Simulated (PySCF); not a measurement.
## Removal energies of Fr⁷⁷⁺ from EOM-IP-GCCSD

Reference: closed-shell Fr⁷⁷⁺, [Ne]; one electron is removed. Calculated with PySCF 2.14, two-component X2C-1e with screened spin-orbit coupling, an uncontracted even-tempered set (16 s from 17 bohr⁻², ratio 2.6; 14 p from 22 bohr⁻², ratio 2.6; 6 d from 22 bohr⁻², ratio 2.8; 3 f from 460 bohr⁻², ratio 2.8); frozen 1s2; the 50 highest virtual spinors dropped; of the others 52 kept and the rest restored at second order. No Breit or QED terms. Binding energies in eV.

| level | Koopmans | second order | EOM-CCSD |
| --- | --- | --- | --- |
| 2s1/2 | 25988.5 | 25984.7 | 25984.7 |
| 2p1/2 | 25368.4 | 25365.0 | 25365.1 |
| 2p3/2 | 22362.2 | 22360.4 | 22360.5 |

For comparison, the ionisation energy of Fr⁷⁷⁺ is 22330 ± 120 eV (theoretical estimate listed by NIST; NIST Atomic Spectra Database, ionization energies).
